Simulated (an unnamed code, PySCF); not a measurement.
Breaking the In1–H2 bond in H5InSi (SMILES [SiH3][InH2]) (multiplicity 1 held, fragments rigid). Energies count from the point at 1.738 Å.
Geometry at that point (charge 0, multiplicity 1):
```xyz
7

In    -0.32667    -0.55207     0.06666
H      0.14658    -1.70442     1.27819
H     -1.69917    -0.94454    -0.92206
Si     0.98425     1.66634    -0.20679
H      0.75722     2.53070     0.98115
H      0.57859     2.43361    -1.41050
H      2.44423     1.40738    -0.29782
```

Restricted levels (R-, RO-) in cc, def2 and unpolarised 6-31G sets keep to the state of the molecule at rest. Unrestricted levels (U-) break spin symmetry where that is lower. Active spaces are followed from a long bond inwards. Curves can end on different states.

Correlated levels freeze the cores. Filled d and f shells under p-block atoms count as core. Rows in LANL2DZ carry no dispersion term and start afresh at each structure. LANL2DZ brings its own core potentials from Na on.

Programs: unnamed code (Gaussian basis) for Hartree–Fock, density functionals and correlated methods; PySCF for LANL2DZ rows. Each number belongs to the level named beside it. In def2 rows elements past Kr take small-core potentials, without spin–orbit coupling.

```
level                                     energy at R = 5.561 Å (kcal/mol)
----------------------------------------  --------------------------------
U-r2SCAN/def2-TZVPP                                                  70.38
U-B3LYP/LANL2DZ                                                      74.23
R-wB97X-V/def2-TZVPP                                            (withheld)
R-MP2/def2-TZVPP                                                (withheld)
R-CCSD/def2-TZVPP                                                    80.99
R-CCSD(T)/def2-TZVPP                                                 58.05
U-CCSD(T)/def2-TZVPP                                                 71.98
SC-NEVPT2 on CASSCF(2,2)/def2-TZVPP                                  69.53
FIC-NEVPT4(SD) on CASSCF(2,2)/def2-TZVPP                             72.17
```

At this distance R-CCSD ends too high and R-CCSD(T) has fallen well below the U-CCSD(T) and NEVPT values: both are failures of coupled cluster on a closed-shell reference for a broken bond, not the bond's true energy.

**Question.** Some entries are withheld; supply them.

**Answer.** 
- R-wB97X-V/def2-TZVPP, energy at R = 5.561 Å (kcal/mol): 132.95
- R-MP2/def2-TZVPP, energy at R = 5.561 Å (kcal/mol): 104.92

Doubts at one or more of the structures used: a spin-contaminated determinant (U-r2SCAN/def2-TZVPP, U-B3LYP/LANL2DZ, U-CCSD(T)/def2-TZVPP); a restricted determinant that unrestricted orbitals would lower (R-wB97X-V/def2-TZVPP, R-MP2/def2-TZVPP, R-CCSD/def2-TZVPP, R-CCSD(T)/def2-TZVPP); other coupled-cluster roots lie near (R-CCSD/def2-TZVPP, R-CCSD(T)/def2-TZVPP); T1 above 0.05 (R-CCSD/def2-TZVPP, R-CCSD(T)/def2-TZVPP).

The unnamed code is a program for electronic structure.
